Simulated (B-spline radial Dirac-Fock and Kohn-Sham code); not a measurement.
## Hs⁺: M4-N45N45 lines in intermediate coupling

System: Hs⁺, configuration [Rn] 5f14 6d5 7s2 (predicted ground configuration).

The run's input, task.json:

```json
{"items": [{
  "Z": 108,
  "q": 1,
  "cfg": [[1, 0, 2], [2, 0, 2], [2, 1, 6], [3, 0, 2], [3, 1, 6], [3, 2, 10], [4, 0, 2], [4, 1, 6], [4, 2, 10], [4, 3, 14], [5, 0, 2], [5, 1, 6], [5, 2, 10], [5, 3, 14], [6, 0, 2], [6, 1, 6], [6, 2, 5], [7, 0, 2]],
  "A": 269,
  "rrms": 5.9666,
  "do": ["binding", "quiet", "double"]
}]}
```

Run with: `python xray_run.py task.json out`

The computed values come from a B-spline atomic structure program: Dirac-Fock ΔSCF + Breit + QED. The two-hole levels come from diagonalising the Coulomb interaction among the jj configurations; intensities are independent-particle Coulomb rates. Kinetic energies are from the vacuum level. The model has no electron correlation. Open outer shells are spectators and are not coupled to the holes.

```csv
kinetic energy (eV),J,leading jj holes (weight),leading LS term (weight)
2997.0,0,N4N4 (1.00),³P0 (0.55)
3011.8,2,N4N4 (1.00),³F2 (0.64)
3105.8,4,N4N5 (1.00),¹G4 (0.83)
3106.6,1,N4N5 (1.00),³P1 (1.00)
3109.2,2,N4N5 (1.00),³P2 (0.51)
3115.1,3,N4N5 (1.00),³F3 (1.00)
3195.8,0,N5N5 (1.00),¹S0 (0.55)
3208.5,2,N5N5 (1.00),¹D2 (0.48)
3213.7,4,N5N5 (1.00),³F4 (0.83)
```

The intensity is shared as follows: 3105.8 eV 28.5 %, 3011.8 eV 25.9 %, 3115.1 eV 14.2 %, 3109.2 eV 13.3 %, 3106.6 eV 8.9 %, 2997.0 eV 8.5 %, 3208.5 eV 0.4 %, 3213.7 eV 0.2 %, 3195.8 eV 0.1 %.

The strongest line, by its leading LS label ¹G4, lies at 3105.8 eV. The mean weight of the leading component is 1.00 in jj and 0.71 in LS coupling, so jj labels describe these levels better.
